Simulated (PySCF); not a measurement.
Geometry (Å), atoms numbered from 1 in this order:
```xyz
11

C    -1.9357    0.3313    0.0047
O    -0.6203    0.6644    0.3400
Ge    0.7194   -0.3658   -0.2330
P     2.6037    0.6550    0.6375
H    -2.1077    0.3157   -1.0900
H    -2.2422   -0.6547    0.4065
H    -2.6098    1.0892    0.4352
H     0.5484   -1.7878    0.3491
H     0.6614   -0.4263   -1.7781
H     3.4728   -0.1123   -0.2017
H     2.5348    1.7354   -0.2951
```

Geometry: PBE0-D3(BJ)/def2-SVP; GIAO shifts from PySCF, gas phase, non-relativistic, averaged over equivalent atoms.

At PBE0/pcSseg-1 (134 basis functions, 12 s wall time on 1 thread of an Arm Neoverse V1, shared host):
```
   atoms  δ (ppm)
      C1     57.8
      O2      1.0
     Ge3      8.6
      P4   -284.9
   H8/H9     5.40
H5/H6/H7     3.60
 H10/H11     1.66
```

References, each an isolated molecule treated in the same way: 13C (σref 184.41) and 1H (σref 31.27) against TMS; H2O for 17O (σref 334.56); 73Ge (σref 1330.28) vs GeMe4; 31P (σref 310.13) against H3PO4.

Task: Estimate the result of repeating the calculation with KT2/pcSseg-2.

Result: 
```
   atoms  δ at KT2/pcSseg-2  change
      C1               60.9    +3.1
      O2               14.3   +13.3
     Ge3                8.4    -0.2
      P4             -276.6    +8.3
   H8/H9               5.72   +0.32
H5/H6/H7               3.79   +0.19
 H10/H11               1.72   +0.06
```

Shifts are taken against calculated references (same method and geometry level): 13C (σ = 182.28 ppm) and 1H (σ = 31.18 ppm) vs TMS; 17O (σ = 324.36 ppm) against H2O; 73Ge (σ = 1331.31 ppm) against GeMe4; 31P (σ = 313.10 ppm) against H3PO4.

The largest change is at O2 (oxygen bonded to C, Ge). Cost: 276 basis functions, 44 s wall time on 1 thread of an Arm Neoverse V1, shared host.

Relativistic effects, spin–orbit coupling among them, are left out; they matter for Ge and for the light atoms bonded to it. Experimental scales use liquid or dissolved standards, which lie at an offset from isolated H2O (liquid H2O: subtract about 36 ppm) and H3PO4.
